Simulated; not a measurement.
Values are calculated unless marked as measured or tabulated.
The tungsten ion W+, 73 electrons, occupied as [Xe] 4f14 5d4 6s1 (the NIST ground configuration). Code: a radial shooting solver on a logarithmic mesh with Libxc functionals. Model: scalar-relativistic Kohn-Sham, BLYP, spin-polarised, spherical densities, finite nucleus; open shells are filled with parallel spins first (spin-orbit coupling, left out, can overturn this in heavy ions); Fermi nuclear charge, rms radius 5.3658 fm.

Normalised radial functions P(r) = r R(r), r in bohr:

```
   r/bohr * 5s down, o 6s up (the largest magnitude, 1.08, reaches the edge; | marks zero, & curves that meet)
 0.003594                             |o  *
  0.00567                             | o  *
 0.008874                             | o  *
    0.014                             |o *
  0.02209                             &
  0.03485                        *  o |
  0.05455                      *    o |
  0.08607                             &
   0.1358                             |  o      *
   0.2126                             |o *
   0.3354              *         o    |
   0.5291                             *o
   0.8348                             |       o                  *
    1.307                            o|                     *
    2.061              o              |     *
    3.252              o              *
    5.091                        o    *
    8.032                            o*
```

5s down: eigenvalue -85.192 eV, 4 radial nodes at r = 0.0218, 0.0871, 0.226, 0.531 bohr, <r> = 1.06 bohr, 90 % of the charge inside 1.53 bohr. 6s up: eigenvalue -12.767 eV, 5 radial nodes at r = 0.0218, 0.0870, 0.225, 0.517, 1.28 bohr, <r> = 2.91 bohr, 90 % of the charge inside 4.22 bohr.

Run time: the calculation behind this took 0.31 s of wall time on one thread (processor not recorded).
